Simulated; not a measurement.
`[OH][Y]([OH])[Cl]` + H–F → `[OH][Y]([F])[Cl]` + H₂O at 298.15 K and 1 bar (ligand exchange at a Y–O bond).

Gas-phase electronic energies from the program, PBE0-D4/def2-TZVP geometries. CCSD(T)/CBS adds triple-zeta CCSD(T) − MP2 to the extrapolated MP2 energy (def2 sets, frozen cores). This one scheme is used for every species. def2 core potentials past Kr. For Y outer-core shells are correlated without core-valence functions, which leaves a few kJ/mol of doubt a bond. Each species was taken in one conformer, which may not be the lowest.

```tsv
species	CCSD(T)/CBS energy (Eh)	H − E (kJ/mol)	S (J/(mol·K))
`[OH][Y]([OH])[Cl]`	-649.80681	89.1	356.0
H–F	-100.39570	33.5	173.6
`[OH][Y]([F])[Cl]`	-673.84260	58.8	353.2
H₂O	-76.37941	66.4	188.7
```

H − E and S are ideal-gas, rigid-rotor, harmonic terms from PBE0-D4/def2-TZVP, for one conformer and one mirror image of each species. 1 Eh = 2625.50 kJ/mol, R = 8.31446 J/(mol·K).

**Question.** By hand: ΔE, ΔH, ΔS and ΔG.

**Answer.** ΔE = (-673.84260) + (-76.37941) − (-649.80681) − (-100.39570) = -0.01950 Eh = -51.2 kJ/mol. Δ(H − E) = 58.8 + 66.4 − 89.1 − 33.5 = 2.6, so ΔH = -48.6 kJ/mol. ΔS = 353.2 + 188.7 − 356.0 − 173.6 = 12.3 J/(mol·K). ΔG = -48.6 − 298.15 × (12.3)/1000 = -52.3 kJ/mol.

**Question.** By hand: the equilibrium constant, and the temperature at which ΔG would vanish if ΔH and ΔS stayed fixed.

**Answer.** log₁₀ K = −ΔG/(RT ln 10) = 9.2. ΔH and −TΔS have one sign here, so there is no such temperature.

The number of gas molecules stays the same, so ΔS is small and ΔH decides. A doubt of 5 kJ/mol in ΔE shifts log₁₀ K by 0.9 here. Other conformers and mirror images would add mixing entropy, several J/(mol·K) or more a flexible species. Modes under 60 cm⁻¹, often nearly free rotors, make the harmonic entropy too high. These are equilibria of isolated gas molecules and say nothing of rates. Largest T1 diagnostic: 0.013 (customary marks: 0.02 for closed shells, 0.045 for open ones).

ΔS is within the doubt of such terms, so its sign, and with it that verdict, could turn.

Wall times of runs on species here (2 to 6 atoms): PBE0-D4/def2-TZVP relaxation (4 runs), 0.76 to 28 s each; PBE0-D4/def2-TZVP vibrational analysis (4 runs), 0.8 to 60 s each. They ran on 2 to 4 threads (processor not recorded). The program was a development build.
